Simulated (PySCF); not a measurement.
**Predicted spectroscopic data**

Theoretical values (PySCF): shielding tensors at PBE0/pcSseg-1 (GIAO), GFN2-xTB structure. No solvent model, a single conformation, non-relativistic, one averaged value for each set of equivalent atoms.

References, each an isolated molecule treated in the same way: TMS for ¹H and ¹³C. Splittings of carbon signals by F and P are missing where no couplings were computed. Where no couplings were computed, multiplicities follow the n + 1 count of equivalent neighbours, and m marks all less simple cases (inequivalent or close neighbours, rings, F or P nearby). Shifts are as computed. Against solution values, carbons near 30 ppm lie about +3 ppm off and those near 130 ppm about +5 ppm. Of 1211 compounds with measured shifts, 218 miss one by over three times the rms of a fit or turn the order of signals round; such compounds aren't used in these exercises.

Compound 1 (C$_{6}$H$_{6}$F$_{3}$N$_{3}$). ¹H NMR (500 MHz, computed): δ 9.52 (s, 1H), 3.35 (q, 2H), 1.55 (t, 3H). ¹³C{¹H} NMR (computed): δ 189.1, 172.4, 171.6, 128.6, 35.3, 11.5. Structure: SMILES CCc1ncnc(C(F)(F)F)n1.

Compound 2 (C$_{4}$H$_{7}$P$_{3}$Si). ¹H NMR (500 MHz, computed): δ 11.16 (m, 1H), 5.07 (m, 3H), 3.52 (m, 3H). ¹³C{¹H} NMR (computed): δ 210.2, 197.3, 187.3, 32.3. Structure: `Cc1pcpc([SiH3])p1`.

Run times: of two timed runs behind this (PBE0/pcSseg-1 NMR shielding; inputs of 15 to 18 atoms), the shorter took 38 s of wall time and the longer 45 s, on one thread of Arm Neoverse V2 (where recorded). Some hosts were shared with other jobs.
